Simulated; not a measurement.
The numbers below are computed, except where a source is named.
Numerical settings for the rutherfordium ion Rf3+, [Rn] 5f14 7s1. Code: a radial shooting solver on a logarithmic mesh with Libxc functionals. Model: scalar-relativistic Kohn-Sham, r2SCAN, spin-unpolarised, spherical densities, finite nucleus; meta-GGA in the generalised Kohn-Sham scheme; Fermi nuclear charge, rms radius 5.95 fm (estimated from 0.836 A^(1/3) + 0.57 fm). The defaults (mesh step 0.008 in ln r, mesh end at 40 bohr or more with all orbitals vanishing there, Anderson mixing 0.5 over 9 steps, residual threshold near 1e-9 with the energy settled to 1e-9 hartree or 1e-11 of itself, here a cap of 61 iterations) give E = -38464.036 hartree and 7s at -27.601 eV in 12 iterations. Run on one thread of a shared host, so times are rough (Arm Neoverse V1): 0.18 s of CPU time, 0.18 s wall, 12 iterations on 2297 mesh points. Changes against that run (0 stands for a change within the tolerance of the run):

setting,iterations,converged,E (mhartree),e(7s) (meV),CPU (s)
mesh step in ln r 0.05,13,yes,+5.15,-0.827,0.04
mesh step in ln r 0.003,13,yes,0,-0.00888,0.48
mesh step in ln r 0.2,4,no,diverged,-,0.01
mesh end (bohr) 20,12,yes,0,0,0.18
mesh end (bohr) 8,12,yes,+0.0484,+2.62,0.17
residual threshold 1e-05,11,yes,0,+0.0428,0.17
residual threshold 1e-16,61,no,0,-0.0224,0.4
mixing 0.05,16,yes,0,+0.034,0.23
"linear mixing, mixing 0.8",61,no,+1.61e+04,-1.55e+04,1.1
"linear mixing, mixing 1",61,no,+1.98e+05,-2.85e+05,1.7
mixing history 3,14,yes,0,+0.0369,0.2
iteration cap 5,5,no,+92.7,-132,0.08

Settings that end as converged yet miss the energy by more than 1 mhartree: mesh step in ln r 0.05 (+0.00515 hartree). A mesh that ends early acts as a hard wall.
